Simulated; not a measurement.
Values are calculated unless marked as measured or tabulated.
All-electron atom: the bismuth ion Bi3+ in [Hg] (the NIST ground configuration). Level of theory: non-relativistic Kohn-Sham, r2SCAN, spin-polarised, spherical densities, point nucleus; meta-GGA in the generalised Kohn-Sham scheme; relativity is left out, which matters for an element this heavy (a radial shooting solver on a logarithmic mesh with Libxc functionals).

Unscreened Slater integrals over Kohn-Sham orbitals (cm^-1). They are taken over the spin-up orbitals.

integral,value
"F0(6s,6s)",88407
"F0(6s,5d)",105960
"G2(6s,5d)",15157
"F0(6s,5p)",108860
"G1(6s,5p)",7573.3
"F0(6s,5s)",109690
"G0(6s,5s)",5071.9
"F0(5d,5d)",165110
"F2(5d,5d)",87063
"F4(5d,5d)",58489
"F0(5d,5p)",179640
"F2(5d,5p)",93541
"G1(5d,5p)",117250
"G3(5d,5p)",73300
"F0(5d,5s)",184010
"G2(5d,5s)",87943
"F0(5p,5p)",199350
"F2(5p,5p)",108000
"F0(5p,5s)",205640
"G1(5p,5s)",142900
"F0(5s,5s)",212680

Cost: the calculation behind this took 0.21 s of wall time on one thread of Arm Neoverse V2. The host was shared, so the time is rough.
